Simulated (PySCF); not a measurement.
An unknown gives this computed stick spectrum. Level of theory: PySCF 2.14.0, density-fitted response routines, TDDFT B3LYP/def2-SVPD, vertical, gas phase, core orbitals frozen in the response. Geometries: PBE0-D3(BJ)/def2-SVP, one conformer each.

```tsv
state	ν̃ (cm⁻¹)	f	main configurations (H = HOMO, L = LUMO)
S1	43320	0.0002	H→L (98%)
S2	48200	0.101	H-1→L (72%), H→L+3 (27%)
S3	53110	0.024	H-2→L (97%)
S4	53210	0.0004	H-1→L+3 (97%)
S5	53920	0.012	H→L+1 (88%), H→L+2 (10%)
S6	54450	0.012	H-1→L+1 (93%)
S7	55780	0.0000	H-2→L+1 (94%)
S8	57660	0.0001	H→L+2 (87%), H→L+1 (9%)
S9	58200	0.0015	H-1→L+2 (90%)
S10	61840	0.0000	H-2→L+2 (65%), H-2→L+4 (32%)
```

Triplets computed (Tamm–Dancoff): 4.68, 4.98, 5.50, 5.94 eV.

Orbital energies (eV): HOMO-3 -9.41, HOMO-2 -7.80, HOMO-1 -7.44, HOMO -7.37, LUMO -0.46, LUMO+1 0.10, LUMO+2 0.56.

**Question.** Which structure fits? All have the formula C5H7BO2.
A. `C=CC1=[O+][BH2-]OC=C1`
B. `B(/C=C1C(C)=C\1)(O)O`
C. `OB(O)C1=CC=CC1`
D. `C#C/C(C)=C/B(O)O`
E. `CC#CB1OCCO1`

**Answer.** E. Its S1, at 5.37 eV, is the highest among the candidates; the nearest of the others has S1 at 4.86 eV. S1 is HOMO→LUMO (98%). Löwdin shares by element: HOMO carbon 88% or more, boron 4%; LUMO carbon 44% or more, boron 22%, oxygen 10% or more (atoms not listed hold the other 24%). At the same level the other candidates give, for their lowest levels:
- `CC1=CC/1=C/B(O)O`: 4.38 eV (f 0.019); 5.02 eV (f 0.005); 5.66 eV (f 0.001); 5.90 eV (f 0.496); 6.02 eV (f 0.001); T1 3.51 eV; HOMO -5.79, LUMO -0.60 eV
- `C=CC1=[O+][BH2-]OC=C1`: 2.84 eV (f 0.029); 4.47 eV (f 0.001); 4.89 eV (f 0.478); 5.46 eV (f 0.022); 5.68 eV (f 0.000); T1 2.12 eV; HOMO -6.55, LUMO -3.00 eV
- `C#C/C(C)=C/B(O)O`: 4.86 eV (f 0.000); 5.06 eV (f 0.421); 5.88 eV (f 0.000); 6.26 eV (f 0.000); 6.48 eV (f 0.011); T1 3.13 eV; HOMO -6.87, LUMO -1.66 eV
- `OB(O)C1=CC=CC1`: 4.71 eV (f 0.190); 5.40 eV (f 0.001); 6.16 eV (f 0.005); 6.29 eV (f 0.003); 6.39 eV (f 0.007); T1 2.89 eV; HOMO -6.35, LUMO -1.37 eV

Timing: 5 timed runs behind this (TDDFT B3LYP/def2-SVPD; inputs of 15 atoms) needed 1.7 to 6.4 min of wall time each (median 2.6 min), on one thread of various Arm Neoverse and Intel Xeon processors. The hosts were shared with other jobs, which can slow a run.
